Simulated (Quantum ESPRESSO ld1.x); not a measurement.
Values are calculated unless marked as measured or tabulated.
Th40+, 50 electrons, occupied as [Ar] 3d10 4s2 4p5 4d10 4f4 5d1 (not the ground configuration).

Code: ld1.x of Quantum ESPRESSO 7.5. Model: scalar-relativistic Kohn-Sham, LDA (Slater exchange, Perdew-Wang correlation), spin-polarised, spherical densities, point nucleus; open shells are filled with parallel spins first.

Energy parts (eV):
part                      energy
total                  -692509.4
kinetic                 812077.6
electron-nucleus      -1665041.1
Hartree                 170569.6
exchange-correlation    -10115.5

Orbitals (lengths in bohr, moments of r in powers of bohr; <r^-3> diverges for s and p1/2):
orbital  occ.  eigenvalue (eV)  <r^-3>
1s up       1          -111646       -
1s down     1          -111644       -
2s up       1         -22049.1       -
2s down     1         -22047.4       -
2p up       3         -18720.3   43300
2p down     3         -18718.5   43310
3s up       1         -6743.40       -
3s down     1         -6735.55       -
3p up       3         -5811.84   10530
3p down     3         -5803.63   10550
3d up       5         -4984.86    1192
3d down     5         -4978.06    1195
4s up       1         -2775.72       -
4s down     1         -2763.61       -
4p up       3         -2449.84    3176
4p down     2         -2438.29    3164
4d up       5         -2127.30   345.4
4d down     5         -2115.83   343.9
4f up       4         -1810.50   83.54
4f down     0         -1797.95   83.46
5d up       1         -1202.24   135.7
5d down     0         -1193.20   135.6

The highest occupied level is 5d up at -1202.2 eV. The configuration is held as typed, so some empty levels lie below it. The density falls to 0.001 e/bohr^3 at r = 1.27 bohr. Summed over all electrons, <r^2> = 3.534 bohr^2, which gives a Langevin (diamagnetic) susceptibility term of -2.8 x 10^-6 cm^3/mol. Spin moment in Bohr magnetons: 6.

Time and hardware: the run behind this needed 1 s (wall time) on one thread (processor not recorded).
